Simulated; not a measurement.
Consider the substitution at a C–I bond: `[SiH3]C([SiH3])I` + `BO` → `BOC([SiH3])[SiH3]` + HI.

Computed with an electronic-structure code on PBE0-D4/def2-TZVP structures; ΔE is electronic, products minus reactants. CCSD(T)/CBS is the MP2 limit (def2-TZVPP, def2-QZVPP) plus CCSD(T) − MP2 in def2-TZVPP, frozen cores. This one scheme is used for every species. Functionals use def2-TZVPP. def2 core potentials past Kr. For I outer-core shells are correlated without core-valence functions, which leaves a few kJ/mol of doubt a bond. Each species was taken in one conformer, which may not be the lowest.

`[SiH3]C([SiH3])I`:

Cartesian coordinates in Å:
```
Si 0.400 -1.083 -1.134
C -0.322 0.486 -0.397
Si -0.330 0.568 1.479
I 0.834 2.150 -1.125
H 1.794 -1.249 -0.655
H 0.378 -1.013 -2.617
H -0.418 -2.242 -0.682
H -1.330 0.653 -0.784
H -1.166 -0.549 2.001
H -0.896 1.861 1.936
H 1.059 0.417 1.979
```

`BO`:

Cartesian coordinates in Å:
```
B -0.322 -0.133 -0.237
O 0.448 0.768 0.404
H -1.269 0.292 -0.830
H -0.052 -1.304 -0.202
H 1.195 0.376 0.865
```

`BOC([SiH3])[SiH3]`:

Z-matrix (Å, degrees):
```
C
O 1 1.436
Si 1 1.893 2 108.7
Si 1 1.893 2 108.7 3 124.2
H 1 1.100 2 109.9 3 -117.9
B 2 1.342 1 122.3 3 117.9
H 3 1.487 1 108.5 2 -177.7
H 3 1.484 1 110.1 2 62.4
H 3 1.486 1 109.4 2 -58.0
H 4 1.487 1 108.6 2 177.9
H 4 1.486 1 109.4 2 58.1
H 4 1.484 1 110.1 2 -62.2
H 6 1.196 2 116.6 1 180.0
H 6 1.203 2 120.1 1 0.0
```

HI:

```xyz
2

I     0.593   -0.397    0.371
H    -0.593    0.397   -0.371
```

```tsv
species	PBE energy (Eh)
`[SiH3]C([SiH3])I`	-918.65306
`BO`	-101.81923
`BOC([SiH3])[SiH3]`	-722.15543
HI	-298.29145
```

Task: Work out ΔE.

Result: ΔE = (-722.15543) + (-298.29145) − (-918.65306) − (-101.81923) = 0.02541 Eh = +0.69 eV. CCSD(T)/CBS gives +0.87 eV.

Largest T1 diagnostic among the species: 0.014.

From PBE to PBE0 (25 % exact exchange), in def2-TZVPP and without D4, ΔE moves by +0.04 eV. The D4 term adds +0.04 eV with B3LYP and +0.02 eV with PBE0; it sums over pairs of atoms, weighted by their polarisabilities, and B3LYP, whose exchange is more repulsive, gets the larger term.

B3LYP here is the variant with VWN-RPA as its local correlation; programs differ in this.

Wall-clock times of runs on species here (2 to 14 atoms): PBE0-D4/def2-TZVPP single point (4 runs), 0.35 to 4.6 s each on 2 to 4 threads; PBE0-D4/def2-TZVP vibrational analysis (3 runs), 3.6 s to 3.8 min each on 2 to 4 threads; PBE0-D4/def2-TZVP relaxation (4 runs), 2 to 33 s each on 2 to 4 threads; CCSD(T)/def2-QZVPP single point (2 runs), 2.6 to 37 s each on 2 threads; MP2/def2-QZVPP single point (2 runs), 21 to 35 s each on 4 threads; CCSD(T)/def2-TZVPP single point (4 runs), 0.8 s to 17 min each on 2 to 4 threads. The processor was Arm Neoverse V2 (where recorded). Some hosts were shared, so the times are rough. The program was a development build.
